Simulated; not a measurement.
`C[S][Zn][OH]` + H₂Se → `[OH][Zn][SeH]` + CH₃SH  (ligand exchange at a Zn–S bond)

Computed with an electronic-structure code on PBE0-D4/def2-TZVP structures; ΔE is electronic, products minus reactants. CBS: MP2 limit from def2 TZ/QZ plus the TZ coupled-cluster correction, frozen cores. This one scheme is used for every species. Functionals use def2-TZVPP. B3LYP here is the variant with VWN-RPA as its local correlation; programs differ in this. For Se outer-core shells are correlated without core-valence functions, which leaves a few kJ/mol of doubt a bond. Scalar relativity is left out up to krypton. Each species was taken in one conformer, which may not be the lowest.

```
         level  ΔE (kJ/mol)  difference from CCSD(T)/CBS
       PBE0-D4        -30.1                          1.8
      B3LYP-D4        -28.6                          3.3
       ωB97X-V        -30.0                          1.9
       ωB97M-V        -30.5                          1.4
        B2PLYP        -30.4                          1.5
          PBE0        -31.3                          0.6
 HF/def2-TZVPP        -40.6                         -8.7
  HF/CBS(def2)        -40.6                         -8.7
 MP2/CBS(def2)        -31.6                          0.3
CCSD/CBS(def2)        -33.9                         -2.0
   CCSD(T)/CBS        -31.9                            0
```

Largest T1 diagnostic among the species: 0.015.

From PBE to PBE0 (25 % exact exchange), in def2-TZVPP and without D4, ΔE moves by −3.9 kJ/mol. In def2-TZVPP, CCSD(T) changes the Hartree–Fock value by +11.1 kJ/mol (the triples alone add +1.9 kJ/mol) and MP2 changes it by +11.4 kJ/mol.

CCSD(T)/CBS has its own doubt, a few kJ/mol and more with outer-core shells, so smaller differences from it don't rank the levels.

Wall times of runs on species here (3 to 8 atoms): PBE0-D4/def2-TZVPP single point (4 runs), 0.35 to 3.6 s each; CCSD(T)/def2-TZVPP single point (2 runs), 1.4 s each; B97M-V/def2-TZVPP single point (3 runs), 0.9 to 11 s each; wB97X-V/def2-TZVPP single point (4 runs), 0.9 to 10 s each; PBE0-D4/def2-TZVP vibrational analysis (3 runs), 4.5 to 88 s each; PBE0-D4/def2-TZVP relaxation (4 runs), 2.7 to 52 s each. They ran on 2 to 4 threads of various AMD EPYC, Arm Neoverse and Intel Xeon processors. The hosts were shared with other jobs. The program was a development build.
